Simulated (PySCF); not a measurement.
# Ionisation energy of Fm⁸³⁺ by level of theory

Fm⁸³⁺ [Ne] 3s2 3p5 [3p1/2^2 3p3/2^3, M_J = 3/2] → Fm⁸⁴⁺ [Ne] 3s2 3p4 [3p1/2^2 3p3/2^2, M_J = 2], as a difference of total energies. All numbers are calculated (PySCF 2.14, the two-component X2C-1e Hamiltonian, in an uncontracted even-tempered set (17 s from 36 bohr⁻², ratio 2.4; 15 p from 46 bohr⁻², ratio 2.4; 4 d from 160 bohr⁻², ratio 2.6; 4 f from 240 bohr⁻², ratio 2.6)). Correlated levels: 1s2 frozen; the 50 highest virtual spinors dropped. "Screened" scales the spin-orbit matrix elements by Boettger's factors to mimic the two-electron term; Breit and QED terms are absent.

```tsv
method	ionisation energy (eV)
GHF (spin-free)	12439.5
GMP2 (spin-free)	12440.9
GHF (screened spin-orbit)	12035.5
GMP2 (screened spin-orbit)	12036.9
```

Breit and QED terms and the two-electron picture change are absent.

The spin-free rows relax to the high-spin LS determinant and lack the spin-orbit shift.

The labels give the starting determinants; with spin-orbit coupling the two ends relaxed to ⟨J²⟩ = 3.75, ⟨L²⟩ = 2.19, ⟨S²⟩ = 0.94 and ⟨J²⟩ = 6.00, ⟨L²⟩ = 3.46, ⟨S²⟩ = 1.50.

For comparison: 12020 ± 190 eV (theoretical estimate listed by NIST; NIST Atomic Spectra Database, ionization energies).
